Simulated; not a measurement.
The numbers below are computed, except where a source is named.
Species: Ag+. Configuration: [Ar] 3d10 4s1.5 4p6 4d10 5d0.5 (fractional occupations, a model configuration). Code: a radial shooting solver on a logarithmic mesh with Libxc functionals. Model: Dirac Kohn-Sham, PBE, spin-unpolarised, spherical densities, point nucleus; open shells fill j = l - 1/2 first.

Radial electron density D(r) = 4 pi r^2 rho(r):

```
   r/bohr * D(r) (the largest magnitude, 75.6, reaches the edge; | marks zero)
 0.004389 |          *
 0.005151 |            *
 0.005997 |               *
 0.007037 |                   *
 0.008192 |                       *
 0.009614 |                            *
  0.01128 |                                *
  0.01313 |                                    *
  0.01541 |                                        *
  0.01809 |                                          *
  0.02106 |                                           *
  0.02471 |                                           *
    0.029 |                                         *
  0.03376 |                                       *
  0.03961 |                                     *
  0.04649 |                                     *
  0.05412 |                                       *
  0.06351 |                                            *
  0.07453 |                                                 *
  0.08676 |                                                     *
   0.1018 |                                                      *
   0.1195 |                                                  *
   0.1391 |                                            *
   0.1632 |                                      *
     0.19 |                                    *
    0.223 |                                      *
   0.2617 |                                          *
   0.3047 |                                           *
   0.3575 |                                      *
   0.4195 |                            *
   0.4884 |                  *
   0.5732 |            *
   0.6726 |           *
    0.783 |            *
   0.9189 |             *
    1.078 |           *
    1.255 |        *
    1.473 |     *
    1.729 |   *
    2.013 | *
    2.362 |*
    2.772 *
    3.227 *
    3.786 *
    4.408 *
    5.173 *
     6.07 *
    7.067 *
    8.293 *
    9.732 *
    11.33 *
     13.3 *
     15.6 *
```

D(r) has 5 maxima, at r = 0.0219, 0.0963, 0.288, 0.883, 5.74 bohr, and minima at 0.0436, 0.189, 0.651, 4.70 bohr, inside which lie 2.05, 11.19, 29.07, 45.60 electrons.

The calculation behind this took 0.13 s of wall time on one thread (processor not recorded).
